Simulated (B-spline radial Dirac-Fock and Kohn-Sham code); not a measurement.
**Elastic scattering of 79.5 eV electrons by the Th atom**

Calculated with a radial atomic solver, using relativistic (Dirac) partial waves in the static field of the Dirac-Fock atom with Furness-McCarthy exchange, without polarisation or absorption potentials. Below a few hundred eV the neglected polarisation potential matters, most of all at small angles.

The run's input, task.json:

```json
{"items": [{
  "Z": 90,
  "q": 0,
  "cfg": [[1, 0, 2], [2, 0, 2], [2, 1, 6], [3, 0, 2], [3, 1, 6], [3, 2, 10], [4, 0, 2], [4, 1, 6], [4, 2, 10], [4, 3, 14], [5, 0, 2], [5, 1, 6], [5, 2, 10], [6, 0, 2], [6, 1, 6], [6, 2, 2], [7, 0, 2]],
  "A": 232,
  "rrms": 5.7848,
  "do": "elastic",
  "energies": [[79.5, 0]],
  "theta": [5, 10, 15, 20, 25, 30, 35, 40, 45, 50, 55, 60, 65, 70, 75, 80, 85, 90, 95, 100, 105, 110, 115, 120, 125, 130, 135, 140, 145, 150, 155, 160, 165, 170, 175]
}]}
```

Command: `python xray2_run.py task.json out`

```
θ (°)  dσ/dΩ (a₀²/sr)  Sherman function
    5             177             0.003
   10             106             0.006
   15            46.8             0.009
   20            15.5             0.007
   25            3.57            -0.045
   30           0.766            -0.331
   35            1.23            -0.153
   40            2.29            -0.012
   45            2.84             0.054
   50            2.63             0.112
   55            1.89             0.191
   60            1.05             0.329
   65           0.478             0.533
   70           0.367             0.328
   75           0.651            -0.043
   80            1.10            -0.148
   85            1.47            -0.180
   90            1.58            -0.202
   95            1.46            -0.223
  100            1.24            -0.231
  105            1.12            -0.190
  110            1.22            -0.096
  115            1.54            -0.011
  120            1.90             0.037
  125            2.07             0.064
  130            1.89             0.085
  135            1.35             0.112
  140           0.646             0.167
  145           0.155             0.264
  150           0.277            -0.121
  155            1.27            -0.078
  160            3.13            -0.045
  165            5.54            -0.027
  170            7.94            -0.016
  175            9.70            -0.007
```

The total elastic cross section is 47.6 a₀², the first transport cross section 20.6 a₀² and the second, weighted with (3/2) sin²θ, 18.6 a₀². The mean deflection is ⟨1 − cos θ⟩ = 0.433, and 22 % of the collisions scatter beyond 90°.

On this grid of angles the cross section has minima near 30°, 70°, 105°, 145°, from interference among the few low partial waves with large phase shifts.
